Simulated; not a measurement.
Question: The mean radii <r> (bohr) of the occupied orbitals of an atom or ion are listed with their occupations. All-electron calculation, Dirac Kohn-Sham, PBEsol, spin-unpolarised, spherical densities, finite nucleus; Fermi nuclear charge, rms radius of each element as measured or else 0.836 A^(1/3) + 0.57 fm. Program: a radial shooting solver on a logarithmic mesh with Libxc functionals.

| orbital | occ. | <r> |
|---|---|---|
| 1s1/2 | 2 | 0.01070 |
| 2s1/2 | 2 | 0.04395 |
| 2p1/2 | 2 | 0.03455 |
| 2p3/2 | 4 | 0.04706 |
| 3s1/2 | 2 | 0.1157 |
| 3p1/2 | 2 | 0.1074 |
| 3p3/2 | 4 | 0.1297 |
| 3d3/2 | 4 | 0.1108 |
| 3d5/2 | 6 | 0.1171 |
| 4s1/2 | 2 | 0.2488 |
| 4p1/2 | 2 | 0.2446 |
| 4p3/2 | 4 | 0.2860 |
| 4d3/2 | 4 | 0.2781 |
| 4d5/2 | 6 | 0.2894 |
| 4f5/2 | 6 | 0.2696 |
| 4f7/2 | 8 | 0.2749 |
| 5s1/2 | 2 | 0.4972 |
| 5p1/2 | 2 | 0.5078 |
| 5p3/2 | 4 | 0.5920 |
| 5d3/2 | 4 | 0.6345 |
| 5d5/2 | 6 | 0.6614 |
| 6s1/2 | 2 | 1.056 |
| 6p1/2 | 2 | 1.147 |
| 6p3/2 | 4 | 1.401 |
| 5f5/2 | 6 | 0.8219 |
| 5f7/2 | 8 | 0.8443 |
| 7s1/2 | 2 | 2.711 |
| 6d3/2 | 4 | 1.991 |

Name the element and its charge. Open shells, if any, fill j = l - 1/2 first.

Answer: Z = 107, bohrium, charge +1: Bh+ in [Rn] 5f14 6d4 7s2. The 1s radius gives Z: for a bare nucleus <r> = (2 gamma + 1)/(2Z) with gamma = sqrt(1 - (Z/c)^2), 0.01051 bohr for Z = 107, and screening makes it slightly larger (0.01070 here). The occupations add up to 106, and the charge is Z minus that.

Run time: the calculation behind this needed 0.23 s of wall time on one thread (processor not recorded).
